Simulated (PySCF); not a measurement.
C6H14OSi.
Numbering: `[CH3:1][CH2:2][C@H:3]1[CH2:4][SiH2:5][CH2:6][CH2:7][O:8]1` (hydrogens: H9, H10, H11 on C1; H12, H13 on C2; H14 on C3; H15, H16 on C4; H17, H18 on Si5; H19, H20 on C6; H21, H22 on C7)

Cartesian coordinates in Å at the PBE0-D3(BJ)/def2-SVP level; atoms count from 1:
```
atom  x, y, z in Å
C1    -2.6613    0.4708    1.2290
C2    -2.0339    0.2317   -0.1333
C3    -0.5782   -0.2033   -0.0614
C4     0.0130   -0.5055   -1.4440
Si5    1.8541   -0.8926   -1.3002
C6     2.4545    0.3446   -0.0082
C7     1.3975    0.4785    1.0901
O8     0.1298    0.8249    0.5991
H9    -2.0924    1.2314    1.7823
H10   -2.6657   -0.4504    1.8342
H11   -3.7022    0.8154    1.1377
H12   -2.0777    1.1525   -0.7402
H13   -2.5931   -0.5379   -0.6906
H14   -0.5204   -1.1256    0.5599
H15   -0.1157    0.3848   -2.0841
H16   -0.5387   -1.3304   -1.9232
H17    2.5723   -0.7578   -2.6056
H18    2.0481   -2.2918   -0.7973
H19    2.5981    1.3254   -0.4924
H20    3.4239    0.0513    0.4264
H21    1.3332   -0.4653    1.6722
H22    1.6756    1.2736    1.8003
```

Level: PBE0/pcSseg-1 in PySCF, non-relativistic, on one gas-phase PBE0-D3(BJ)/def2-SVP geometry that isn't relaxed in the solvent. The solvent is an IEF-PCM continuum (van der Waals radii × 1.2). Specific hydrogen bonds and non-electrostatic terms are outside this model.

Gas phase at PBE0/pcSseg-1: HOMO -7.35 eV, LUMO 1.20 eV, dipole 0.56 D.

Task: What does the continuum do to the energy, the frontier levels and the dipole at PBE0/pcSseg-1 in chloroform and water?

Result: 
```
   solvent      ε  E(solvent) − E(gas) (kJ/mol)  polarisation term (kJ/mol)  distortion of the solute (kJ/mol)  HOMO (eV)  LUMO (eV)  dipole (D)
chloroform  4.711                         -7.58                       -8.24                               0.66      -7.32       1.31        0.76
     water  78.36                        -11.08                      -12.65                               1.57      -7.33       1.34        0.91
```

The polarisation term is half the interaction of the solute with the surface charges that it induces; the rest is the cost of distorting the solute's density. The sum is the electrostatic part of solvation alone. From chloroform to water the lowering changes by a factor 1.46, Onsager's factor (ε − 1)/(2ε + 1) by 1.38 and ε itself by 16.6.

Task: Give the dipole vector in the frame of the coordinates (D, pointing from negative to positive charge), gas and water.

Result: Gas (0.23, -0.51, -0.02), solvent (0.26, -0.87, -0.05). Its length changes by +63 % and its direction by 7°.

Task: Which IAO charges (PBE0/pcSseg-1) respond most in chloroform (means over atoms taken as equivalent)?

Result: 
```
atoms          environment  gas (e)  solvent (e)  change
   O8  cyclic ether oxygen   -0.404       -0.416  -0.012
  H20   methylene hydrogen   +0.147       +0.152  +0.005
  H21   methylene hydrogen   +0.107       +0.113  +0.006
  H14     methine hydrogen   +0.099       +0.103  +0.004
  H16   methylene hydrogen   +0.145       +0.150  +0.005
  H13   methylene hydrogen   +0.130       +0.134  +0.004
```

Task: How do the nuclear quadrupole coupling constants eQVzz/h respond in chloroform?

Result: 
```
  nucleus  Q (barn)  gas (MHz)  solvent (MHz)  η gas  η solvent
17O at O8   -0.0256     -11.86         -11.74   0.95       0.95
```

Time and hardware: 3 timed runs behind this (PBE0/pcSseg-1 NMR shielding; inputs of 22 atoms) took 66 to 76 s of wall time each, on one thread of Arm Neoverse N1. The hosts were shared with other jobs.
